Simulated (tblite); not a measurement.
Parent: `[CH2:1]=[C:2]([F:3])[SiH:4]1[SiH2:5][O:6][SiH2:7]1` with C1–C2–Si4–Si5 137°, C2H7FOSi3.

Structures optimised with GFN2-xTB, isolated species. One conformer each, not checked by frequencies here.

| coordinate of the parent | value |
| --- | --- |
| C1=C2 | 1.322 Å |
| C2–F3 | 1.364 Å |
| C2–Si4 | 1.894 Å |
| Si4–Si5 | 2.354 Å |
| Si5–O6 | 1.663 Å |
| O6–Si7 | 1.662 Å |
| Si4–Si7 | 2.353 Å |
| C1–C2–F3 | 118.2° |
| C1–C2–Si4 | 128.9° |
| F3–C2–Si4 | 112.9° |
| C2–Si4–Si5 | 118.1° |
| C2–Si4–Si7 | 118.1° |
| Si5–Si4–Si7 | 73.6° |
| Si4–Si5–O6 | 85.1° |
| Si5–O6–Si7 | 116.0° |
| Si4–Si7–O6 | 85.1° |

Q: How does the shared frame change in `[CH2:1]=[CH:2][CH2:3][Si:4]1([C:5](=[CH2:6])[F:7])[SiH2:8][O:9][SiH2:10]1` with C1–C2–C3–Si4 98°, C2–C3–Si4–C5 70°, C3–Si4–C5–C6 9°, C5H11FOSi3? Atoms pair as C1 = C6, C2 = C5, F3 = F7, Si4 = Si4, Si5 = Si8, O6 = O9, Si7 = Si10 (parent first).

A: 
| parent | relative | value in the relative | change |
| --- | --- | --- | --- |
| C1=C2 | C6=C5 | 1.323 Å | +0.001 |
| C2–F3 | C5–F7 | 1.365 Å | +0.001 |
| C2–Si4 | C5–Si4 | 1.907 Å | +0.013 |
| Si4–Si5 | Si4–Si8 | 2.360 Å | +0.006 |
| Si5–O6 | Si8–O9 | 1.664 Å | +0.001 |
| O6–Si7 | O9–Si10 | 1.659 Å | -0.003 |
| Si4–Si7 | Si4–Si10 | 2.366 Å | +0.013 |
| C1–C2–F3 | C6–C5–F7 | 117.7° | -0.5 |
| C1–C2–Si4 | C6–C5–Si4 | 130.5° | +1.6 |
| F3–C2–Si4 | F7–C5–Si4 | 111.8° | -1.1 |
| C2–Si4–Si5 | C5–Si4–Si8 | 114.5° | -3.6 |
| C2–Si4–Si7 | C5–Si4–Si10 | 114.2° | -3.9 |
| Si5–Si4–Si7 | Si8–Si4–Si10 | 73.7° | +0.1 |
| Si4–Si5–O6 | Si4–Si8–O9 | 84.6° | -0.5 |
| Si5–O6–Si7 | Si8–O9–Si10 | 117.2° | +1.2 |
| Si4–Si7–O6 | Si4–Si10–O9 | 84.5° | -0.6 |

Of the parent's bonds, C2–Si4 and Si4–Si7 change most and about equally (+0.013 Å). Bonds of the relative outside the shared frame: C1=C2 1.322, C2–C3 1.485, C3–Si4 1.931 Å. Point group Cs → C1.

Q: How does the shared frame change in `[CH2:1]=[C:2]([F:3])[Si:4]1([F:5])[SiH2:6][O:7][SiH2:8]1` with C1–C2–Si4–F5 0°, C2H6F2OSi3? Atoms pair as C1 = C1, C2 = C2, F3 = F3, Si4 = Si4, Si5 = Si6, O6 = O7, Si7 = Si8 (parent first).

A: 
| parent | relative | value in the relative | change |
| --- | --- | --- | --- |
| C1=C2 | C1=C2 | 1.322 Å | 0.000 |
| C2–F3 | C2–F3 | 1.363 Å | -0.001 |
| C2–Si4 | C2–Si4 | 1.895 Å | +0.001 |
| Si4–Si5 | Si4–Si6 | 2.347 Å | -0.007 |
| Si5–O6 | Si6–O7 | 1.663 Å | 0.000 |
| O6–Si7 | O7–Si8 | 1.663 Å | +0.001 |
| Si4–Si7 | Si4–Si8 | 2.348 Å | -0.005 |
| C1–C2–F3 | C1–C2–F3 | 118.5° | +0.3 |
| C1–C2–Si4 | C1–C2–Si4 | 128.1° | -0.8 |
| F3–C2–Si4 | F3–C2–Si4 | 113.4° | +0.5 |
| C2–Si4–Si5 | C2–Si4–Si6 | 123.4° | +5.3 |
| C2–Si4–Si7 | C2–Si4–Si8 | 123.6° | +5.5 |
| Si5–Si4–Si7 | Si6–Si4–Si8 | 74.4° | +0.8 |
| Si4–Si5–O6 | Si4–Si6–O7 | 84.1° | -1.0 |
| Si5–O6–Si7 | Si6–O7–Si8 | 117.3° | +1.3 |
| Si4–Si7–O6 | Si4–Si8–O7 | 84.1° | -1.0 |

Of the parent's bonds, Si4–Si5 changes most (-0.007 Å). Bonds of the relative outside the shared frame: Si4–F5 1.640 Å. Point group Cs → Cs.

Q: How does the shared frame change in `[CH2:1]=[C:2]([F:3])[Si:4]1([OH:5])[SiH2:6][O:7][SiH2:8]1` with C1–C2–Si4–O5 0°, C2–Si4–O5–H 180°, C2H7FO2Si3? Atoms pair as C1 = C1, C2 = C2, F3 = F3, Si4 = Si4, Si5 = Si6, O6 = O7, Si7 = Si8 (parent first).

A: 
```csv
parent,relative,value in the relative,change
C1=C2,C1=C2,1.321 Å,-0.001
C2–F3,C2–F3,1.364 Å,0.000
C2–Si4,C2–Si4,1.893 Å,-0.001
Si4–Si5,Si4–Si6,2.348 Å,-0.006
Si5–O6,Si6–O7,1.664 Å,+0.001
O6–Si7,O7–Si8,1.664 Å,+0.002
Si4–Si7,Si4–Si8,2.348 Å,-0.005
C1–C2–F3,C1–C2–F3,118.6°,+0.4
C1–C2–Si4,C1–C2–Si4,128.3°,-0.6
F3–C2–Si4,F3–C2–Si4,113.1°,+0.2
C2–Si4–Si5,C2–Si4–Si6,120.2°,+2.1
C2–Si4–Si7,C2–Si4–Si8,120.2°,+2.1
Si5–Si4–Si7,Si6–Si4–Si8,74.2°,+0.6
Si4–Si5–O6,Si4–Si6–O7,84.5°,-0.6
Si5–O6–Si7,Si6–O7–Si8,116.8°,+0.8
Si4–Si7–O6,Si4–Si8–O7,84.5°,-0.6
```

Of the parent's bonds, Si4–Si5 and Si4–Si7 change most and about equally (-0.006 to -0.005 Å). Bonds of the relative outside the shared frame: Si4–O5 1.643 Å. Point group Cs → Cs.

Q: How does the shared frame change in `[CH2:1]=[C:2]([F:3])[Si:4]1([CH3:5])[SiH2:6][O:7][SiH2:8]1` with C1–C2–Si4–C5 0°, C3H9FOSi3? Atoms pair as C1 = C1, C2 = C2, F3 = F3, Si4 = Si4, Si5 = Si6, O6 = O7, Si7 = Si8 (parent first).

A: 
```csv
parent,relative,value in the relative,change
C1=C2,C1=C2,1.323 Å,+0.001
C2–F3,C2–F3,1.365 Å,+0.001
C2–Si4,C2–Si4,1.905 Å,+0.011
Si4–Si5,Si4–Si6,2.364 Å,+0.010
Si5–O6,Si6–O7,1.661 Å,-0.002
O6–Si7,O7–Si8,1.661 Å,-0.001
Si4–Si7,Si4–Si8,2.364 Å,+0.011
C1–C2–F3,C1–C2–F3,117.9°,-0.3
C1–C2–Si4,C1–C2–Si4,129.4°,+0.5
F3–C2–Si4,F3–C2–Si4,112.6°,-0.3
C2–Si4–Si5,C2–Si4–Si6,115.8°,-2.3
C2–Si4–Si7,C2–Si4–Si8,115.8°,-2.3
Si5–Si4–Si7,Si6–Si4–Si8,73.6°,0.0
Si4–Si5–O6,Si4–Si6–O7,84.7°,-0.4
Si5–O6–Si7,Si6–O7–Si8,116.9°,+0.9
Si4–Si7–O6,Si4–Si8–O7,84.7°,-0.4
```

Of the parent's bonds, C2–Si4, Si4–Si5 and Si4–Si7 change most and about equally (+0.010 to +0.011 Å). Bonds of the relative outside the shared frame: Si4–C5 1.912 Å. Point group Cs → Cs.

All values are computed, not measured.

Cost: 5 timed runs behind this (GFN2-xTB geometry optimisation; inputs of 14 to 21 atoms) took 0.47 to 2.6 s of wall time each (median 1.1 s), on one thread of Arm Neoverse N1 or Arm Neoverse V1. The hosts were shared, so the times are rough.
